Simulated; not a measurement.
Po79+, configuration [He] 2s2 2p1. Method: scalar-relativistic Kohn-Sham, SCAN, spin-polarised, spherical densities, finite nucleus; open shells are filled with parallel spins first (spin-orbit coupling, left out, can overturn this in heavy ions); meta-GGA in the generalised Kohn-Sham scheme; Fermi nuclear charge, rms radius 5.5628 fm; computed with a radial shooting solver on a logarithmic mesh with Libxc functionals.

Unscreened Slater integrals over Kohn-Sham orbitals (cm^-1). They are taken over the spin-up orbitals.

| integral | value |
|---|---|
| F0(2p,2p) | 3505700 |
| F2(2p,2p) | 1660400 |
| F0(2p,2s) | 3282900 |
| G1(2p,2s) | 1882100 |
| F0(2p,1s) | 4770900 |
| G1(2p,1s) | 940390 |
| F0(2s,2s) | 3147100 |
| F0(2s,1s) | 4480200 |
| G0(2s,1s) | 484230 |
| F0(1s,1s) | 1.3535e+07 |

Derived for the open shells (J is the average intra-shell exchange parameter used in DFT+U). 2p: J = F2/5 = 332100 cm^-1.

The run behind this took 0.09 s on one thread (processor not recorded).
